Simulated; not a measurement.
Geometry optimisation, RKS PBE/def2-SVP.

Input:

```yaml
crystal:
  periodic: [false, false, false]
  atoms:
    - { symbol: Si, position_ang: [-0.968291, 0.836323, 0.523576] }
    - { symbol: "N", position_ang: [-0.100951, -0.627713, -0.063844] }
    - { symbol: C, position_ang: [0.373283, -0.699975, -1.442762] }
    - { symbol: H, position_ang: [-2.211574, 1.148865, -0.282118] }
    - { symbol: H, position_ang: [-0.03186, 1.999945, 0.394663] }
    - { symbol: H, position_ang: [-1.359745, 0.55544, 1.940798] }
    - { symbol: H, position_ang: [1.481165, -0.168393, 1.552457] }
    - { symbol: Cl, position_ang: [1.766225, 0.591485, 2.593567] }
    - { symbol: H, position_ang: [-0.528795, -1.503979, 0.254257] }
    - { symbol: H, position_ang: [0.949479, 0.217193, -1.684982] }
    - { symbol: H, position_ang: [-0.43386, -0.790461, -2.208448] }
    - { symbol: H, position_ang: [1.064824, -1.55863, -1.577264] }
basis:
  gaussian: { orbitals: def2-SVP }
hamiltonian:
  xc: pbe
relax:
  f_tol: 0.03
  max_steps: 50
```

Launched with:

```bash
$ dft run input.yaml --threads 2 --pin off --max-ram 3072MiB --backend cpu --events-out ev --progress --plain --runs-dir out
```

**Question.** Where does it end, and by what steps?

**Answer.** It converged. After 11 steps the energy has fallen by 0.232 eV; Cl8 moved furthest, 1.14 Å.

```
step  energy less start (eV)  largest force component (eV/Å)  accepted
   0                  0.0000                           0.587       yes
   1                 -0.0581                           0.857       yes
   2                 -0.1466                           0.174       yes
   3                 -0.1951                           0.129       yes
   4                 -0.2134                           0.185       yes
   5                 -0.2201                           0.157       yes
   6                 -0.2250                           0.120       yes
   7                 -0.2267                           0.073       yes
   8                 -0.2297                           0.181       yes
   9                 -0.2314                           0.074       yes
  10                 -0.2314                           0.039        no
  11                 -0.2322                           0.012       yes
```

```xyz
12
Properties=species:S:1:pos:R:3
Si -1.153 0.916 0.493
N -0.135 -0.501 0.120
C 0.509 -0.619 -1.195
H -2.354 1.028 -0.414
H -0.295 2.132 0.312
H -1.607 0.751 1.911
H 1.163 -0.323 1.129
Cl 2.308 -0.069 1.840
H -0.548 -1.392 0.426
H 1.063 0.317 -1.412
H -0.205 -0.801 -2.029
H 1.254 -1.439 -1.181
```

Time of the run: 44 s on 2 threads of Arm Neoverse N1, with other jobs on the host, peak memory 0.15 GiB.
